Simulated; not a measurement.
Reaction (β-hydride elimination): `CC(C)[O][AlH][Cl]` → `[AlH2][Cl]` + acetone

Gas-phase electronic energies from the program, PBE0-D4/def2-TZVP geometries. CCSD(T)/CBS adds triple-zeta CCSD(T) − MP2 to the extrapolated MP2 energy (def2 sets, frozen cores). This one scheme is used for every species. Functionals use def2-TZVPP. Each species was taken in one conformer, which may not be the lowest.

```
      level  ΔE (eV)
 r2SCAN0-D4     2.29
HF/def2-SVP     1.91
```

(1) What does CCSD(T)/CBS give? (Estimate.)

Largest T1 diagnostic among the species: 0.013.

## Answers

(1) Computed: +2.23 eV. The listed levels differ from it by 0.06, -0.32 eV.

Leaving LDA and LC-ωPBE aside and taking each functional with its dispersion term where it has one, the values, not all of them listed here, spread over 0.32 eV, from BLYP-D4 to r2SCAN0-D4. LDA lies +0.50 eV from PBE without D4. From r2SCAN to r2SCAN0 (25 % exact exchange), in def2-TZVPP and without D4, ΔE moves by +0.09 eV.

CCSD(T)/CBS has its own doubt, a few kJ/mol and more with outer-core shells, so smaller differences from it don't rank the levels.

Wall-clock times of runs on species here: PBE0-D4/def2-TZVP vibrational analysis (3 runs), 2.9 s to 2.3 min each. They ran on 2 to 4 threads of Arm Neoverse V1 (where recorded), plus one NVIDIA H100 GPU for one of the runs. Some shared hosts and GPUs; development build.
